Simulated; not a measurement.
Ideal-gas functions of CH₄AlGa (`[CH2]1[AlH][GaH]1`) at 800 K and 1 bar, from a frequency run at PBE0-D4/def2-TZVP.

Molar mass 112.75 g/mol, point group C1 (symmetry number 1), electronic degeneracy 1, moments of inertia 36.305, 134.606, 167.728 u Å². Harmonic wavenumbers (cm⁻¹, unscaled): 168, 306, 342, 364, 448, 497, 537, 645, 748, 803, 1339, 1906, 1918, 2913, 3127.

Use S(trans) = R[1.5 ln M + 2.5 ln T − 1.1517]; rotational temperatures θ = 24.2544 K / I; S(rot) = R[ln(√π/σ · √(T³/θAθBθC)) + 1.5]; for each mode x = 1.438777 ν̃/T, S = R[x/(eˣ − 1) − ln(1 − e⁻ˣ)] and H = RT x/(eˣ − 1); 1 cm⁻¹ = 0.0119627 kJ/mol; R = 8.31446 J/(mol·K).

Q: By hand: the entropy, in J/(mol·K).

A: Translation 188.3. Rotation: θ = 0.6681, 0.1802, 0.1446 K, giving 117.4. Vibration, mode by mode: 18.30, 13.38, 12.49, 11.98, 10.33, 9.52, 8.92, 7.53, 6.45, 5.95, 2.76, 1.23, 1.21, 0.28, 0.20, in all 110.5. Electronic 0.0. Sum 416.2 J/(mol·K).

Q: By hand: H − E and G − E in kJ/mol, counted from the electronic energy.

A: Zero-point energy ½ × 16061 × 0.0119627 = 96.1; thermal vibration 45.7; translation, rotation and pV give 4 RT = 26.6. H − E = 168.4 kJ/mol, and G − E = 168.4 − 800 × 416.2/1000 = -164.6 kJ/mol.

Vibration gives 27 % of the entropy. The sum counts one conformer and one mirror image; others add a mixing term.

Wall-clock times of runs on this molecule (7 atoms): PBE0-D4/def2-TZVP relaxation, 44 s; PBE0-D4/def2-TZVP vibrational analysis, 87 s. They ran on 2 threads of Arm Neoverse V1. The hosts were shared, and the program was a development build.
